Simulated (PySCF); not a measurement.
Al(Me)(Et)(NMe2), C₅H₁₄AlN, SMILES [CH3][Al]([CH2]C)[N](C)C, singlet (GFN2-xTB optimised geometry):

```
21

Al    -0.484     0.460     0.000
C     -1.598     2.113     0.000
H     -0.982     3.017    -0.006
H     -2.247     2.177     0.879
H     -2.256     2.171    -0.873
C      1.529     0.460     0.000
C      2.124     1.875     0.006
H      1.920    -0.080    -0.874
H      1.920    -0.088     0.870
H      1.801     2.426     0.888
H      1.800     2.434    -0.871
H      3.215     1.848     0.006
N     -1.300    -1.150     0.001
C     -2.739    -1.324     0.007
C     -0.603    -2.421    -0.003
H     -3.079    -1.876    -0.878
H     -3.071    -1.877     0.895
H     -3.215    -0.343     0.010
H     -0.853    -3.017     0.884
H     -0.862    -3.015    -0.889
H      0.472    -2.236    -0.009
```

Level of theory: B3LYP/def2-SVP (PySCF 2.14.0).

### Question
What are the frontier orbital energies and the dipole moment?

### Answer
HOMO-2 -8.08 eV, HOMO-1 -6.93 eV, HOMO -5.81 eV, LUMO -0.07 eV, LUMO+1 0.42 eV; dipole moment 0.44 D.

On the same geometry PBE/def2-SVP (PySCF) gives HOMO-2 -6.96 eV, HOMO-1 -5.88 eV, HOMO -4.78 eV, LUMO -0.64 eV, LUMO+1 -0.10 eV; dipole moment 0.49 D.

Meta-Löwdin charges at B3LYP/def2-SVP: Al1 0.78, C2 -0.58, H3 0.11, H4 0.11, H5 0.11, C6 -0.44, C7 -0.26, H8 0.09, H9 0.09, H10 0.08, H11 0.08, H12 0.09, N13 -0.41, C14 -0.17, C15 -0.17, H16 0.08, H17 0.08, H18 0.09, H19 0.08, H20 0.08, H21 0.09.
